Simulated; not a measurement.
Relaxation path of Al2F4 (start arrangement: two monomers face to face). Level of theory: PBE0-D3(BJ)/def2-TZVP, restricted as run.

```xyz
6

Al     0.0000     0.0000    -1.7100
Al     0.0000     0.0000     1.7100
F      1.7800     0.0000    -1.7100
F     -1.7800     0.0000    -1.7100
F      0.0000     1.7800     1.7100
F      0.0000    -1.7800     1.7100
```
Charge 0, spin multiplicity 1.

Energy above the end point at the optimiser's evaluations (trial steps that it rejected included):

```
evaluation | kcal/mol
        1 | ############################## 100.49
        2 | ################### 65.28
        3 | ########## 32.92
        4 | ### 9.04
        5 | # 1.70
        6 |  0.13
        7 |  0.00
        8 |  0.00
```

Distances along the way (Å):

| evaluation | Al1–Al2 |
|---|---|
| 1 | 3.42 |
| 2 | 3.03 |
| 3 | 2.64 |
| 5 | 2.48 |
| 6 | 2.55 |
| 8 | 2.54 |

Outcome: the atoms rearrange to a network that is three-dimensional, 5 bonds (2 Al with 3 neighbours, 4 F with 1 neighbour), SMILES [F][Al]([F])[Al]([F])[F]; very flat minimum (lowest mode 17 cm⁻¹; its symmetry is not resolved) (D2d).
